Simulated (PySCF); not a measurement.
The vertical singlet excitations below were computed for one of the candidates. Method used: TDDFT PBE0/def2-SVPD, vertical, gas phase, core orbitals frozen in the response in PySCF 2.14.0, density-fitted response routines. Geometries: GFN2-xTB, one conformer each.

| state | E (eV) | λ (nm) | f |
| --- | --- | --- | --- |
| S1 | 5.74 | 216.1 | 0.023 |
| S2 | 6.30 | 196.9 | 0.165 |
| S3 | 6.59 | 188.1 | 0.037 |
| S4 | 6.60 | 187.9 | 0.023 |
| S5 | 6.81 | 182.1 | 0.010 |
| S6 | 6.85 | 181.1 | 0.0006 |

Triplets computed (Tamm–Dancoff): 4.29, 5.42 eV.

Task: Which structure fits? All have the formula C6H6F3N.
A. `C=C(CCC#N)C(F)(F)F`
B. `C/C(=C\C(F)(F)F)CC#N`
C. `C#C[C@@H](/C=N/C)C(F)(F)F`
D. `FC(F)(F)Cc1ccc[nH]1`
E. `c1cc(C(F)(F)F)cn1C`

Result: D. Its S1 lies at 5.74 eV; the nearest of the others has S1 at 6.16 eV. S1 is HOMO→LUMO (76%), HOMO→LUMO+1 (22%). Löwdin shares by element: HOMO carbon 80% or more (atoms not listed hold the other 20%); LUMO carbon 24% or more, hydrogen 20% or more (atoms not listed hold the other 56%). At the same level the other candidates give, for their lowest levels:
- `C#C[C@@H](/C=N/C)C(F)(F)F`: 4.97 eV (f 0.004); 6.33 eV (f 0.005); 6.52 eV (f 0.052); 6.79 eV (f 0.003); 7.22 eV (f 0.006); T1 4.13 eV; HOMO -7.72, LUMO -0.80 eV
- `C=C(CCC#N)C(F)(F)F`: 7.24 eV (f 0.198); 7.43 eV (f 0.033); 7.70 eV (f 0.042); 7.79 eV (f 0.016); 7.96 eV (f 0.001); T1 4.31 eV; HOMO -8.69, LUMO -1.04 eV
- `C/C(=C\C(F)(F)F)CC#N`: 6.93 eV (f 0.376); 7.25 eV (f 0.012); 7.31 eV (f 0.006); 7.56 eV (f 0.053); 7.91 eV (f 0.013); T1 4.15 eV; HOMO -8.64, LUMO -1.31 eV
- `Cn1ccc(C(F)(F)F)c1`: 6.16 eV (f 0.001); 6.27 eV (f 0.061); 6.52 eV (f 0.042); 6.86 eV (f 0.016); 7.04 eV (f 0.005); T1 4.43 eV; HOMO -6.80, LUMO 0.23 eV

The values belong to the conformer `[F:1][C:2]([F:3])([F:4])[CH2:5][c:6]1[cH:7][cH:8][cH:9][nH:10]1`: F1–C2–C5–C6 59°, C2–C5–C6–C7 -112°.

Cost: 5 timed runs behind this (TDDFT PBE0/def2-SVPD; inputs of 16 atoms) took 32 to 93 s of wall time each (median 57 s), on one thread of various AMD EPYC and Arm Neoverse processors. The hosts were shared with other jobs.
